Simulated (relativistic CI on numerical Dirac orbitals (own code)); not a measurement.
**Radial parameters of Cf20+**

Computed by Dirac-Coulomb-Breit CI, KLI orbitals optimised for each configuration, a model potential for QED, unscaled Slater integrals (own radial code, finite nucleus).

Slater integrals F^k, G^k are unscaled and averaged over j, outside the closed core [Kr] 4d10 4f14; ζ comes from projecting the Hamiltonian with its Breit term on Σ l·s of the shell.

- 5s2.5p6.5d9.5f: ζ(5d) = 46305, F^2(5d,5f) = 132420, F^4(5d,5f) = 89744, G^1(5d,5f) = 163900, G^3(5d,5f) = 104420, G^5(5d,5f) = 75904, ζ(5f) = 6402.4 cm⁻¹; <r>(5d) = 0.7174, <r^2>(5d) = 0.5787, <r>(5f) = 0.8193, <r^2>(5f) = 0.7613 (bohr units).
- 5s2.5p6.5d9.6s: ζ(5d) = 46621, G^2(5d,6s) = 36864 cm⁻¹; <r>(5d) = 0.7158, <r^2>(5d) = 0.5762, <r>(6s) = 1.056, <r^2>(6s) = 1.237 (bohr units).
- 5s2.5p6.5d9.5g: ζ(5d) = 46588, F^2(5d,5g) = 111080, F^4(5d,5g) = 71858, G^2(5d,5g) = 94863, G^4(5d,5g) = 66190, G^6(5d,5g) = 49868, ζ(5g) = -62.798 cm⁻¹; <r>(5d) = 0.7161, <r^2>(5d) = 0.5768, <r>(5g) = 1.015, <r^2>(5g) = 1.167 (bohr units).

In this model ζ of a weakly bound d, f or g electron outside closed shells comes out too small, for d by up to a factor of two or three and at times with the wrong sign; that of an outer p electron is too small as well.

Averages of the first 9 configurations, taken without configuration mixing, which lowers the lowest level and can move excited configurations by several eV; other configurations of the list can lie among them:

```tsv
Configuration	Parity	States	Average energy above the lowest level (eV)
5s2.5p6.5d10	even	1	0.0
5s2.5p6.5d9.5f	odd	140	145.0
5s2.5p6.5d9.6s	even	20	126.9
5s2.5p6.5d9.5g	even	180	274.8
5s2.5p6.5d9.6p	odd	60	179.3
5s2.5p5.5d10.5f	even	84	309.3
5s2.5p6.5d9.6d	even	100	240.8
5s2.5p5.5d10.5g	odd	108	439.7
5s.5p6.5d10.5f	odd	28	449.9
```

The run behind this took 1.4 s of wall time on one thread of Intel Xeon Platinum 8259CL (Skylake/Cascade Lake). The host was shared with other jobs.
